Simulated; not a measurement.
Results at the PBE0-D4/def2-TZVP geometry: size of the dipole moment (PBE/def2-TZVPP) 1.58 D; LUMO energy (B3LYP/def2-TZVPP) 0.63 eV; HOMO–LUMO gap (B3LYP/def2-TZVPP) 7.26 eV.

**Question.** Which molecule gave them?
A. `B[AsH]CO`
B. `CC1=C(F)C1C`
C. `CC(C)([SiH3])S`
D. `C=CC(=C)CF`

**Answer.** B. The others give `B[AsH]CO`: 2.21, -1.92, 4.92; `C=CC(=C)CF`: 1.43, -1.24, 5.55; `CC(C)([SiH3])S`: 1.72, -0.11, 6.52.

B3LYP here is the variant with VWN-RPA as its local correlation; programs differ in this.

Wall time of a run on species here: PBE0-D4/def2-TZVP vibrational analysis, 1.9 min. It ran on 4 threads (processor not recorded). Development build of the program.
